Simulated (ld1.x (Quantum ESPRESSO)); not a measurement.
**Which change was made? (Cm, TM)**

Cm, norm-conserving Troullier–Martins (Kleinman–Bylander form), made with ld1.x (Quantum ESPRESSO) 7.5 (LDA (PZ), scalar-relativistic). Core [Xe] 4f14 5d10, reference 5f7 6s2 6p6 6d1 7s1 7p0 (charge +1). Waves: 6s (bound): rc 2.35 bohr; 6p (bound): rc 1.55 bohr; 5f (bound): rc 1.60 bohr; 6d (bound): rc 3.95 bohr. Local part: the d channel. Core correction: none.

Occupied shells without a wave of their own: 7s. They enter only through the test configuration that unscreens the potential.

Cutoffs, loose and tight: the cutoffs (Ry, on a coarse ladder) from which the occupation-weighted sum of valence levels, in a spherical-Bessel basis at the reference potential, stays within 10 and 1 mRy of its value at 400 Ry. They do not see the model core or the augmentation charge, which bear on the density cutoff. Test errors are all-electron minus pseudo excitation energies from the reference, over the configurations 5f7 6s2 6p6 6d1 7s2 7p0; 5f7 6s2 6p6 6d1 7s0 7p0; 5f7 6s2 6p6 6d0 7s0 7p0; 5f7 6s2 6p6 6d2 7s0 7p0; 5f7 6s2 6p6 6d0 7s2 7p0; 5f7 6s2 6p6 6d0 7s2 7p1; 5f8 6s2 6p6 6d0 7s2 7p0 (two spin-polarised tests are not counted in the largest error); variants that change the core or the reference have their own tests. The largest error is taken over the tests solved by every variant that gives reliable tests at all, those not shown here included: 5f7 6s2 6p6 6d0 7s0 7p0; 5f7 6s2 6p6 6d0 7s2 7p0; 5f7 6s2 6p6 6d0 7s2 7p1; 5f7 6s2 6p6 6d1 7s0 7p0; 5f7 6s2 6p6 6d1 7s2 7p0; 5f7 6s2 6p6 6d2 7s0 7p0.

The base gives: outcome: generated, misses its reference levels by 1.44 eV; cutoff, loose: 120 Ry; cutoff, tight: 140 Ry; bound ghosts: none; largest test error (meV): -2362.

After one change the result is: outcome: generated, misses its reference levels by 1.45 eV; cutoff, loose: 120 Ry; cutoff, tight: 140 Ry; bound ghosts: none; largest test error (meV): -2378. Which change was it?
A. functional PBE
B. wave 6s (bound): rc 2.35 bohr becomes 6s (bound): rc 2.40 bohr
C. all radii scaled by about 1.16 (s 2.74, p 1.80, d 4.60, f 1.86 bohr)

A. The others give: wave 6s (bound): rc 2.35 bohr becomes 6s (bound): rc 2.40 bohr → outcome: generated, misses its reference levels by 1.48 eV; cutoff, loose: 120 Ry; cutoff, tight: 140 Ry; bound ghosts: none; largest test error (meV): -2421 | all radii scaled by about 1.16 (s 2.74, p 1.80, d 4.60, f 1.86 bohr) → outcome: generated, misses its reference levels by 1.93 eV; cutoff, loose: 100 Ry; cutoff, tight: 140 Ry; bound ghosts: none; largest test error (meV): -2951.

Timing: 4 timed runs behind this took 2.6 to 12 s of wall time each, on one thread (processor not recorded).
